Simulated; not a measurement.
Series M2X6 triple bond: PBE-D4/def2-SVP single points on relaxed structures, gas phase. Core potentials for Mo, W, no spin–orbit coupling. Binding counts from free atoms in the multiplicity of their measured ground term, without zero-point energy. A dash marks a value that wasn't run or was left out as unsound. The structures are stationary points that may keep the symmetry of their start. Remarks come from the PBE and PBE0 runs and from stability tests at other levels; not every state was tested.

| species | atoms | state | geometry | HOMO (eV) | LUMO (eV) | gap (eV) | binding per atom (eV) | point group (within 0.1 Å) | remarks |
| --- | --- | --- | --- | --- | --- | --- | --- | --- | --- |
| Mo2(Me)6 (C6H18Mo2) | 26 | singlet | r2SCAN-D4/def2-SVP | -5.08 | -2.05 | 3.03 | 3.88 | – | restricted SCF unstable in HF |
| Mo2(OMe)6 (C6H18Mo2O6) | 32 | singlet | r2SCAN-D4/def2-SVP | -4.81 | -1.66 | 3.16 | 4.27 | Cs | restricted SCF unstable in HF |

Q: Estimate the rows for W2(Me)6 (C6H18W2) (singlet, r2SCAN-D4/def2-SVP geometry).

A: 
```json
{"species": "W2(Me)6 (C6H18W2)", "atoms": "26", "state": "singlet", "geometry": "r2SCAN-D4/def2-SVP", "HOMO (eV)": "-4.68", "LUMO (eV)": "-1.70", "gap (eV)": "2.98", "binding per atom (eV)": "–", "point group (within 0.1 Å)": "D3", "remarks": "restricted SCF unstable in HF"}
```

The gap (eV) runs from 2.98 (W2(Me)6) to 3.16 (Mo2(OMe)6).

Timing: 12 of the runs behind this (inputs of 26 to 32 atoms) took 4.2 s to 2.2 min of wall time each (median 22 s), on 4 threads of various AMD EPYC and Arm Neoverse processors. For example: PBE-D4/def2-SVP single point (6 runs), 4.2 to 23 s each; r2SCAN-D4/def2-SVP relaxation (3 runs), 91 s to 2.2 min each. Each time covers all that its run computed. The hosts were shared with other jobs. The program was a development build.
